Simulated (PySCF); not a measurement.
Mg(Cl)(SiH3) (ClH₃MgSi), SMILES [SiH3][Mg][Cl]. Heavy atoms are numbered as in [Mg:1]([Cl:2])[SiH3:3]. Hydrogens are named by the atom that carries them.

The structure is a stationary point at PBE0-D3(BJ)/def2-TZVP.

Method: HF/def2-TZVPD (PySCF).

Mulliken values depend strongly on the basis, most of all with diffuse functions as here. Atomic charges (e), one atom of each kind:

| atom | meta-Löwdin | Mulliken | IAO |
|---|---|---|---|
| Mg1 | 1.30 | 0.82 | ? |
| Cl2 | -0.82 | -0.62 | ? |
| Si3 (SiH3) | -0.11 | -0.12 | ? |
| H on Si3 | -0.12 | -0.02 | ? |

Some entries are withheld; supply them. (An estimate is asked for; the answer gives what the named calculation found.)


- Mg1, IAO: 1.39
- Cl2, IAO: -0.85
- Si3 (SiH3), IAO: -0.08
- H on Si3, IAO: -0.15
